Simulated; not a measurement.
Reactions of `NC(=O)[SiH2]F`.

Computed with an electronic-structure code on PBE0-D4/def2-TZVP structures; ΔE is electronic, products minus reactants. CCSD(T)/CBS is the MP2 limit (def2-TZVPP, def2-QZVPP) plus CCSD(T) − MP2 in def2-TZVPP, frozen cores. This one scheme is used for every species, atoms too. Open shells (•) are unrestricted, without spin–orbit coupling. Spin–orbit coupling would lower the free atoms: a little for C, F, O, Si. Each species was taken in one conformer, which may not be the lowest.

Problem. Order these by ΔE at CCSD(T)/CBS, lowest first. (Estimate.)
A. `NC(=O)[SiH2]F` + `N[SiH2]S` → `N[SiH2]S[SiH2]F` + `NC=O`
B. `NC(=O)[SiH2]F` → C• + F• + 4 H• + N• + O• + Si•
C. `NC(=O)[SiH2]F` + `O[SiH3]` → `O=C(O[SiH3])[SiH2]F` + NH₃
D. `NC(=O)[SiH2]F` → `NC=O` + `F[SiH]`
E. `NC(=O)[SiH2]F` + CH₄ → `C[SiH2]C(N)=O` + H–F
F. `NC(=O)[SiH2]F` + HCl → `NC(=O)[SiH2]Cl` + H–F
G. `NC(=O)[SiH2]F` + `[SiH3]Cl` → `NC(=O)[SiH2]Cl` + `F[SiH3]`

Solution. A (-86.9 kJ/mol), G (-2.1 kJ/mol), C (+11.4 kJ/mol), F (+31.1 kJ/mol), E (+135.5 kJ/mol), D (+193.4 kJ/mol), B (+3487.1 kJ/mol).

Largest T1 diagnostic: 0.016, for `NC=O`.

Wall-clock times of runs on species here (2 to 12 atoms): PBE0-D4/def2-TZVPP single point (15 runs), 0.15 to 5.5 s each; MP2/def2-QZVPP single point (7 runs), 4.3 to 37 s each. They ran on 2 to 4 threads of various AMD EPYC and Arm Neoverse processors (where recorded). Some hosts were shared with other jobs. The program was a development build.
